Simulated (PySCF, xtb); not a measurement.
Al(OH)3(SH2) (AlH5O3S), SMILES S.[OH][Al]([OH])[OH] (of its parts, which are bonded in the computed structure), neutral, multiplicity 1.

xtb with GFN2-xTB at its own geometry gives an orbital gap of 5.29 eV and a dipole moment of 1.47 D.

Geometry: B3LYP-D3(BJ)/def2-SVP. The structure was generated by enumeration; whether it is a known compound was not checked. Other conformers were not sampled.

Question: What does CAM-B3LYP/def2-TZVP (PySCF) give? (The exact figures need the calculation; the answer reports its results.)

Answer: gap 10.54 eV (levels -9.61 and 0.93 eV), dipole 1.40 D.
